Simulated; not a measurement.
Correlation energies from several functionals, in hartree. Species: Lu+ [Xe] 4f14 6s2; Co4+ [Ar] 3d5; Tl74+ [He] 2s2 2p3; Bh [Rn] 5f14 6d5 7s2; Ar15+ [He] 2s1. All-electron calculation, non-relativistic Kohn-Sham, r2SCAN, spin-polarised, spherical densities, point nucleus; meta-GGA in the generalised Kohn-Sham scheme. Program: a radial shooting solver on a logarithmic mesh with Libxc functionals. Every spin shell is full or empty, so the densities are truly spherical. Functionals are evaluated on that one density, not self-consistently.

| functional | Lu+ | Co4+ | Tl74+ | Bh | Ar15+ |
|---|---|---|---|---|---|
| PW92 | -7.1838 | -2.0656 | -0.93744 | -11.541 | -0.28587 |
| PZ | -7.1880 | -2.0531 | -0.92122 | -11.552 | -0.28564 |
| PBE | -4.1680 | -1.0450 | -0.23042 | -6.9797 | -0.058774 |
| PBEsol | -4.6799 | -1.2018 | -0.28723 | -7.7621 | -0.077281 |
| LYP | -3.7661 | -1.0680 | -0.29630 | -5.9048 | -0.088328 |
| P86 | -4.6986 | -1.1857 | -0.64624 | -7.8103 | -0.13094 |
| r2SCAN | -4.2500 | -1.0405 | -0.24535 | -7.0476 | -0.060925 |
| B95 | -5.1759 | -1.2580 | -0.44184 | -8.7246 | -0.10232 |
| Tao-Mo | -4.0693 | -0.98809 | -0.20467 | -6.8546 | -0.041439 |

Timing: 5 timed runs behind this needed 0.12 to 0.57 s of wall time each (median 0.22 s), on one thread (processor not recorded).
